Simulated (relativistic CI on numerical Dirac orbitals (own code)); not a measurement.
Radial Dirac CI calculation of Ar VII.

Command:

```sh
python run_levels.py task.json out
```

Input:

```
atom Ar  Z=18  charge=6  electrons=12
nucleus A=40  rms_radius_fm=3.4274
hamiltonian dirac-coulomb  breit=on  qed=on  c_scale=1
orbitals kli  potential=per-configuration
slater_scale 1
correlation none
mixing on
grid step=0.0125 r_max=14.7
scf mixing=0.4 start=previous max_iterations=150 tolerance=2e-08 node_fill=0.05
configurations
  [Ne] 3s2
  [Ne] 3s 3p
  [Ne] 3p2
  [Ne] 3s 3d
  [Ne] 3d2
end
```

Output:

```
SCF 1: [Ne] 3s2
 iter      energy (Ha)   residual   last orbital (Ha)
    1      -512.021801   1.43e+00     -3.94428
    2      -516.745114   6.20e-01     -4.26777
    3      -517.532394   5.75e-02     -4.48495
    4      -517.538876   3.28e-02     -4.50744
    5      -517.541794   1.88e-03     -4.49153
    6      -517.541863   7.96e-04     -4.49034
    7      -517.541847   1.99e-05     -4.49074
    8      -517.541847   1.00e-06     -4.49077
    9      -517.541847   1.98e-07     -4.49077
   10      -517.541847   1.97e-09     -4.49077
SCF 2: [Ne] 3s 3p
 iter      energy (Ha)   residual   last orbital (Ha)
    1      -516.992518   2.33e-02     -3.86781
    2      -516.992654   1.39e-02     -3.89542
    3      -516.992719   3.71e-04     -3.93658
    4      -516.992718   1.61e-05     -3.93656
    5      -516.992719   7.12e-06     -3.93655
    6      -516.992719   3.10e-07     -3.93654
    7      -516.992719   5.50e-09     -3.93654
SCF 3: [Ne] 3p2
 iter      energy (Ha)   residual   last orbital (Ha)
    1      -516.306356   1.13e-02     -3.86781
    2      -516.306422   6.71e-03     -3.88045
    3      -516.306392   9.89e-04     -3.89936
    4      -516.306394   5.25e-06     -3.89991
    5      -516.306394   2.70e-06     -3.89990
    6      -516.306394   1.64e-07     -3.89990
    7      -516.306394   4.65e-09     -3.89990
SCF 4: [Ne] 3s 3d
 iter      energy (Ha)   residual   last orbital (Ha)
    1      -516.079724   1.41e-02     -2.99730
    2      -516.079862   8.29e-03     -3.01268
    3      -516.079888   6.11e-04     -3.03468
    4      -516.079889   6.79e-05     -3.03498
      ... 3 steps not shown
SCF 5: [Ne] 3d2
 iter      energy (Ha)   residual   last orbital (Ha)
    1      -514.561337   1.68e-02     -2.99730
    2      -514.561769   9.75e-03     -3.01548
    3      -514.561879   1.09e-03     -3.04004
    4      -514.561853   6.99e-05     -3.04061
    5      -514.561852   1.86e-05     -3.04058
    6      -514.561851   1.02e-06     -3.04057
    7      -514.561851   3.12e-08     -3.04057
    8      -514.561851   1.17e-08     -3.04057
orbital energies (Ha): 1s -119.2650  2s -15.4469  2p1/2 -13.0497  2p3/2 -12.9662  3s -4.4908
configuration averages (Ha): Dirac-Coulomb, Breit, QED
  3s2                           -517.541847    0.130096    0.087494
  3s 3p                         -516.992719    0.130098    0.086945
  3p2                           -516.306394    0.130114    0.086392
  3s 3d                         -516.079889    0.129337    0.086963
  3d2                           -514.561851    0.128592    0.086423
levels: no., configuration, term, J, E (cm-1), weight
   1 3s2                    1S   0                0.0  0.96
   2 3s 3p                  3P*  0           113379.2  1.00
   3 3s 3p                  3P*  1           114180.1  1.00
   4 3s 3p                  3P*  2           115850.3  1.00
   5 3s 3p                  1P*  1           187723.6  1.00
   6 3p2                    1D   2           263441.0  0.76
   7 3p2                    3P   0           269796.4  0.99
   8 3p2                    3P   1           270713.3  0.99
   9 3p2                    3P   2           272459.4  0.98
  10 3p2                    1S   0           320825.6  0.93
  11 3s 3d                  3D   1           325794.4  1.00
  12 3s 3d                  3D   2           325824.2  1.00
  13 3s 3d                  3D   3           325875.9  1.00
  14 3s 3d                  1D   2           380243.0  0.76
lowest total energy -517.382565 Ha
end: converged
```

Against the reference input this run has: start potential previous. The reference run ends at -517.382565 Ha with Breit and QED terms. The change (start potential previous) leaves the energy and the levels as they were.
